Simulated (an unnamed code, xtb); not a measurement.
Final energies of Os(O)4 (drawn as [O]=[Os](=[O])(=[O])=[O]), multiplicity 1 in kcal/mol relative to the start "bond Os1-O5 stretched by 0.9 A", each level at its own relaxed geometry (xtb for GFN2-xTB, else the unnamed code in def2-TZVP with def2 ECPs; the unnamed code runs restricted). These are local relaxations, not a global search.

The structure taken as zero, at PBE-D3(BJ)/def2-TZVP with def2 ECPs:

```xyz
5

Os    -0.0001     0.0001     0.0001
O      1.2075     0.6934    -1.0061
O      0.7498    -0.8768     1.2729
O     -0.9777    -1.0638    -0.9293
O     -0.9794     1.2468     0.6624
```
Charge 0, spin multiplicity 1.

```tsv
start	ends at PBE-D3(BJ) as	GFN2-xTB	PBE-D3(BJ)
bond Os1-O5 stretched by 0.9 A	same bonds (Td)	0.0	0.0
every atom displaced at random, sigma 0.40 A	formed O–O (bonds: 1 O–O, 4 O–Os) (C2v)	-18.2	61.8
```

Spin–orbit coupling is left out, which matters for heavy atoms.
